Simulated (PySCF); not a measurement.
Cartesian coordinates in Å; atom numbers follow the order of the lines, from 1:
```xyz
20

Mo    0.529   -0.027   -1.107
S     0.367   -0.019    1.452
C    -0.761   -1.343    1.937
C    -0.628    1.408    1.939
H    -1.711   -1.268    1.389
H    -0.937   -1.300    3.021
H    -0.271   -2.293    1.686
H    -1.580    1.425    1.391
H    -0.805    1.380    3.023
H    -0.047    2.305    1.689
C     0.671   -0.041   -3.084
O     0.744   -0.049   -4.232
C     2.573   -0.053   -0.963
O     3.715   -0.062   -0.911
C    -1.500    0.015   -1.241
O    -2.644    0.048   -1.315
C     0.562    2.012   -1.142
O     0.580    3.157   -1.178
C     0.509   -2.068   -1.117
O     0.497   -3.213   -1.139
```

Geometry: PBE0-D3(BJ)/def2-SVP; GIAO shifts from PySCF, gas phase, scalar relativity only through the core potential, averaged over equivalent atoms.

At wB97X-D/pcSseg-1 (def2-TZVP on Mo) (298 basis functions):
```json
{"atoms": "S2", "δ (ppm)": "-91.2"}
{"atoms": "C11", "δ (ppm)": "227.1"}
{"atoms": "C13/C15/C17/C19", "δ (ppm)": "220.4"}
{"atoms": "C3/C4", "δ (ppm)": "31.3"}
{"atoms": "H5/H6/H7/H8/H9/H10", "δ (ppm)": "2.13"}
{"atoms": "O12", "δ (ppm)": "429.1"}
{"atoms": "O14/O16/O18/O20", "δ (ppm)": "421.3"}
```

Scale: ³³S (σ = 493.71 ppm) vs CS2; ¹³C (σ = 184.54 ppm), ¹H (σ = 31.38 ppm) vs TMS; H2O for ¹⁷O (σ = 333.19 ppm) (reference shieldings calculated alike).

Question: Predict the values at PBE0/pcSseg-1 (def2-TZVP on Mo) on the same geometry.

Answer: 
```json
{"atoms": "S2", "δ at PBE0/pcSseg-1 (def2-TZVP on Mo)": "-80.5", "change": "+10.7"}
{"atoms": "C11", "δ at PBE0/pcSseg-1 (def2-TZVP on Mo)": "224.2", "change": "-2.9"}
{"atoms": "C13/C15/C17/C19", "δ at PBE0/pcSseg-1 (def2-TZVP on Mo)": "218.1", "change": "-2.3"}
{"atoms": "C3/C4", "δ at PBE0/pcSseg-1 (def2-TZVP on Mo)": "31.8", "change": "+0.5"}
{"atoms": "H5/H6/H7/H8/H9/H10", "δ at PBE0/pcSseg-1 (def2-TZVP on Mo)": "2.17", "change": "+0.04"}
{"atoms": "O12", "δ at PBE0/pcSseg-1 (def2-TZVP on Mo)": "427.8", "change": "-1.3"}
{"atoms": "O14/O16/O18/O20", "δ at PBE0/pcSseg-1 (def2-TZVP on Mo)": "420.0", "change": "-1.3"}
```

Shifts are taken against calculated references (same method and geometry level): ³³S (495.66 ppm) against CS2; ¹³C (184.41 ppm), ¹H (31.27 ppm) vs TMS; ¹⁷O (334.56 ppm) vs H2O.

The largest change is at S2 (sulfur bonded to 2 C, Mo). Cost: 298 basis functions. The order of the carbon signals is the same at both levels.

Mo is described by an effective core potential, so it has no shielding of its own here; spin–orbit effects on the atoms bonded to it, which can be large, are absent, and the values of these neighbours are rough. Unscaled 17O shifts of doubly bonded oxygen tend to come out too high, by tens of ppm or more. Experimental scales use liquid or dissolved standards, which lie at an offset from isolated H2O (liquid H2O: subtract about 36 ppm).

Wall times with 20 atoms in the input: PBE0/pcSseg-1 Mo:def2-TZVP NMR shielding, 2.9 min; wB97X-D/pcSseg-1 Mo:def2-TZVP NMR shielding, 3 min. They ran on 2 threads of Intel Xeon Platinum 8259CL. Each time covers all that its run computed. The hosts were shared with other jobs, which can slow a run.
